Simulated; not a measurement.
Reaction (ligand exchange at the Si–N bond): `C[SiH]([AlH2])N[SiH3]` + NH₃ → `C[SiH](N)[AlH2]` + `N[SiH3]`

Isolated molecules relaxed with PBE0-D4/def2-TZVP; ΔE leaves out vibrations. CBS: MP2 limit from def2 TZ/QZ plus the TZ coupled-cluster correction, frozen cores. This one scheme is used for every species. DFT in def2-TZVPP. B3LYP here is the variant with VWN-RPA as its local correlation; programs differ in this. One conformer a species, not always the lowest. Close contacts that the SMILES don't draw, and that count in the energies: H···Al 2.00 Å in `C[SiH]([AlH2])N[SiH3]`.

CCSD(T)/CBS gives +34.2 kJ/mol.

Problem. Another level gave +29.3 kJ/mol. Which?
A. CCSD/def2-TZVPP
B. PBE-D4/def2-TZVPP
C. ωB97M-V/def2-TZVPP
D. B3LYP/def2-TZVPP

Solution. A. CCSD/def2-TZVPP 29.3, B3LYP 18.6, ωB97M-V 33.5, PBE-D4 38.7 kJ/mol.

Largest T1 diagnostic among the species: 0.011.

In def2-TZVPP, CCSD(T) changes the Hartree–Fock value by +25.4 kJ/mol (the triples alone add +4.3 kJ/mol) and MP2 changes it by +25.9 kJ/mol. The D4 term adds +12.5 kJ/mol with B3LYP and +7.0 kJ/mol with PBE0; it sums over pairs of atoms, weighted by their polarisabilities, and B3LYP, whose exchange is more repulsive, gets the larger term.

CCSD(T)/CBS has its own doubt, a few kJ/mol and more with outer-core shells, so smaller differences from it don't rank the levels.

Wall-clock times of runs on species here (4 to 15 atoms): PBE0-D4/def2-TZVPP single point (4 runs), 0.46 to 3 s each on 2 to 4 threads, plus one NVIDIA H100 GPU for one of the runs; PBE0-D4/def2-TZVP relaxation (4 runs), 2.4 to 94 s each on 2 to 4 threads, plus one NVIDIA H100 GPU for one of the runs. They ran on various AMD EPYC and Arm Neoverse processors. The hosts and some GPUs were shared, and the program was a development build.
